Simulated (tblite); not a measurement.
Species: C4H11N2Si (doublet state).
Numbering: `[CH2:1][C@H:2]([CH:3]=[CH2:4])[NH:5][SiH2:6][NH2:7]` (hydrogens: H8, H9 on C1; H10 on C2; H11 on C3; H12, H13 on C4; H14 on N5; H15, H16 on Si6; H17, H18 on N7)

Computed geometry: GFN2-xTB, gas phase. This method treats the open shell by occupation alone, without spin polarisation.

Problem. List the bond lengths, angles and torsions at this level.

Solution. 
```
          bond  length (Å)   order
         C1–C2       1.472  single
         C2–C3       1.513  single
         C3=C4       1.324  double
         C2–N5       1.443  single
        N5–Si6       1.720  single
        Si6–N7       1.727  single
  C1–H8, C1–H9       1.072  single
        C2–H10       1.103  single
        C3–H11       1.081  single
        C4–H12       1.077  single
        C4–H13       1.077  single
        N5–H14       1.010  single
       Si6–H15       1.468  single
       Si6–H16       1.470  single
N7–H17, N7–H18       1.007  single
```

Bonds in one row agree within 0.01 Å and their mean is given. Orders are formal, as drawn. A selection of angles:
```
      angle  degrees
   C2–C1–H8    120.2
   H8–C1–H9    119.3
   C1–C2–C3    101.8
   C1–C2–N5    112.3
  C1–C2–H10    110.4
   C3–C2–N5    110.6
  C3–C2–H10    109.0
  N5–C2–H10    112.2
   C2–C3–C4    124.5
  C2–C3–H11    114.1
  C4–C3–H11    121.4
  C3–C4–H12    121.8
  C3–C4–H13    121.7
 H12–C4–H13    116.5
  C2–N5–Si6    122.4
  C2–N5–H14    111.6
 Si6–N5–H14    116.3
  N5–Si6–N7    102.6
 N5–Si6–H15    106.7
 N5–Si6–H16    116.6
 N7–Si6–H15    117.2
 N7–Si6–H16    104.4
H15–Si6–H16    109.6
 Si6–N7–H17    117.6
 H17–N7–H18    109.2
```

Dihedral angles: C1–C2–C3–C4 100° (anticlinal); C1–C2–N5–Si6 -59° (synclinal); C2–N5–Si6–N7 -178° (antiperiplanar).

N5 (nitrogen bonded to C, Si and H) has angles 122.4°, 116.3° and 111.6°, sum 350.3°, 0.24 Å off the plane of its three neighbours. Of the pairs four or more bonds apart, Si6···H9 is among the closest relative to their van der Waals radii: 3.33 Å, 101 % of the sum of Bondi's values. N7 (nitrogen bonded to Si and 2 H) is pyramidal (angles 117.6°, 116.8° and 109.2°, sum 343.6°, 0.28 Å off the plane of its three neighbours). C3 (carbon bonded to 2 C and H) is planar (angles 124.5°, 121.4° and 114.1°, sum 359.9°, 0.02 Å off the plane of its three neighbours). The C–C distances run from 1.324 Å (C3=C4, drawn double) to 1.513 Å (C2–C3, drawn single), a spread of 0.189 Å. Si6 (silicon bonded to 2 N and 2 H) is distorted tetrahedral (angles from 102.6° to 117.2°). C1 (carbon bonded to C and 2 H) is almost planar (angles 120.2°, 119.3° and 119.2°, sum 358.7°, 0.08 Å off the plane of its three neighbours).

Point group: C1 (no symmetry element, even within 0.4 Å). Its GFN2-xTB frequencies are all real (lowest 37 cm⁻¹). Torsions: H–C1–C2–C3 -86° and 81°, C1–C2–C3–C4 100°, C1–C2–N5–Si6 -59°, C2–N5–Si6–N7 -178°, N5–Si6–N7–H -51° and 176°.

The run took 0.54 s on one thread of an Arm Neoverse V2, shared host with 32 logical CPUs at a one-minute load of 16. This is the geometry optimisation.

One conformer stands for the species.
